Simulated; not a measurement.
All-electron atom: Bh2+ in [Rn] 5f14 7s(up 0.5, down 0.5) 6d(up 4, down 0) (fractional occupations, a model configuration). Method: scalar-relativistic Kohn-Sham, r2SCAN, spin-polarised, spherical densities, finite nucleus; meta-GGA in the generalised Kohn-Sham scheme; Fermi nuclear charge, rms radius 5.97 fm (estimated from 0.836 A^(1/3) + 0.57 fm); computed with a radial shooting solver on a logarithmic mesh with Libxc functionals.

Radial electron density D(r) = 4 pi r^2 rho(r):

| r (bohr) | D(r) (e/bohr) | spin D(r) |
|---|---|---|
| 0.0005477 | 26.27 | -0.0000638 |
| 0.0006427 | 31.63 | -0.0000765 |
| 0.0007482 | 37.57 | -0.0000904 |
| 0.0008781 | 44.81 | -0.000107 |
| 0.001022 | 52.68 | -0.000125 |
| 0.0012 | 62.07 | -0.000147 |
| 0.001397 | 72.03 | -0.000170 |
| 0.001626 | 82.96 | -0.000195 |
| 0.001908 | 95.35 | -0.000225 |
| 0.002221 | 107.7 | -0.000255 |
| 0.002606 | 120.9 | -0.000292 |
| 0.003034 | 133.1 | -0.000332 |
| 0.003561 | 144.8 | -0.000383 |
| 0.004145 | 154.2 | -0.000446 |
| 0.004826 | 160.9 | -0.000533 |
| 0.005663 | 164.4 | -0.000666 |
| 0.006593 | 164.0 | -0.000850 |
| 0.007737 | 159.9 | -0.00113 |
| 0.009007 | 153.3 | -0.00150 |
| 0.01057 | 145.7 | -0.00200 |
| 0.0123 | 140.6 | -0.00253 |
| 0.01432 | 140.6 | -0.00295 |
| 0.01681 | 148.4 | -0.00291 |
| 0.01957 | 163.9 | -0.00174 |
| 0.02297 | 185.9 | 0.00184 |
| 0.02673 | 206.4 | 0.00897 |
| 0.03137 | 219.6 | 0.0222 |
| 0.03652 | 218.7 | 0.0416 |
| 0.04252 | 204.9 | 0.0674 |
| 0.0499 | 185.3 | 0.0978 |
| 0.05809 | 174.7 | 0.122 |
| 0.06817 | 181.7 | 0.131 |
| 0.07936 | 201.7 | 0.112 |
| 0.09313 | 218.0 | 0.0626 |
| 0.1084 | 211.3 | 0.00514 |
| 0.1262 | 183.0 | -0.0260 |
| 0.1481 | 152.6 | 0.00744 |
| 0.1724 | 145.9 | 0.100 |
| 0.2023 | 160.4 | 0.193 |
| 0.2356 | 167.5 | 0.191 |
| 0.2764 | 145.5 | 0.0808 |
| 0.3218 | 105.9 | -0.00692 |
| 0.3746 | 74.34 | 0.0685 |
| 0.4396 | 63.92 | 0.315 |
| 0.5118 | 65.79 | 0.471 |
| 0.6006 | 63.11 | 0.318 |
| 0.6992 | 52.43 | -0.0146 |
| 0.8206 | 38.93 | -0.133 |
| 0.9553 | 28.68 | 0.286 |
| 1.112 | 21.20 | 1.16 |
| 1.305 | 15.00 | 2.15 |
| 1.519 | 10.19 | 2.70 |
| 1.783 | 6.409 | 2.67 |
| 2.076 | 3.986 | 2.15 |
| 2.436 | 2.338 | 1.41 |
| 2.836 | 1.317 | 0.778 |
| 3.301 | 0.6550 | 0.345 |
| 3.874 | 0.2574 | 0.111 |
| 4.51 | 0.08344 | 0.0271 |
| 5.292 | 0.01887 | 0.00394 |
| 6.161 | 0.003308 | 0.000309 |
| 7.23 | 0.0003559 | -0.0000114 |

D(r) has 5 maxima, at r = 0.00599, 0.0334, 0.0969, 0.230, 0.533 bohr, and minima at 0.0133, 0.0595, 0.166, 0.443 bohr, inside which lie 1.79, 10.60, 30.26, 62.75 electrons.

The run behind this took 0.34 s (wall time) on one thread (processor not recorded).
